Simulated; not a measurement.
Results of a calculation; reference values are marked as such.
Species: the rhodium ion Rh+. Configuration: [Ar] 3d10 4s2 4p4 4d8 5d2 (not the ground configuration).

Code: a radial shooting solver on a logarithmic mesh with Libxc functionals. Model: scalar-relativistic Kohn-Sham, PBE, spin-polarised, spherical densities, finite nucleus; open shells are filled with parallel spins first (spin-orbit coupling, left out, can overturn this in heavy ions); Fermi nuclear charge, rms radius 4.4945 fm.

Energy parts (Ry):
| part | energy |
|---|---|
| total | -9558.50983 |
| kinetic | 9899.16679 |
| electron-nucleus | -22988.48069 |
| Hartree | 3805.84567 |
| exchange-correlation | -275.04160 |

Orbitals (lengths in bohr, moments of r in powers of bohr):
orbital  occ.  eigenvalue (Ry)     <r^2>      <r>
1s up       1        -1695.605  0.001438  0.03263
1s down     1        -1695.573  0.001438  0.03263
2s up       1        -247.6774   0.02374   0.1419
2s down     1        -247.6279   0.02374   0.1419
2p up       3        -222.2172   0.01869   0.1237
2p down     3        -222.1637   0.01869   0.1237
3s up       1        -46.03143    0.1746   0.3906
3s down     1        -45.98269    0.1744   0.3905
3p up       3        -37.65789    0.1771   0.3904
3p down     3        -37.60241    0.1769   0.3902
3d up       5        -24.26220    0.1638   0.3702
3d down     5        -24.19508    0.1634   0.3699
4s up       1         -8.13715     1.055   0.9663
4s down     1         -7.83307     1.060   0.9678
4p up       3         -5.72777     1.264    1.053
4p down     1         -5.43092     1.280    1.058
4d up       5         -2.23709     2.084    1.330
4d down     3         -1.98707     2.212    1.367
5s up       0         -1.40279     7.272    2.536
5s down     0         -1.31038     7.354    2.557
5p up       0         -0.92515     11.01    3.116
5p down     0         -0.83740     10.49    3.055
5d up       2         -0.41372     25.67    4.778

The highest occupied level is 5d up at -5.629 eV. The configuration is held as typed, so some empty levels lie below it. The spin density at the nucleus is -1.603 e/bohr^3 (1s -1.314, 2s -0.512, 3s 0.775, 4s -0.552). Summed over all electrons, <r^2> = 78.79 bohr^2, which gives a Langevin (diamagnetic) susceptibility term of -62.4 x 10^-6 cm^3/mol. The density falls to 0.001 e/bohr^3 at r = 5.54 bohr. The electron density at the nucleus is 1.238e+05 e/bohr^3 (large components only).

Time and hardware: the run behind this needed 0.28 s on one thread (processor not recorded).
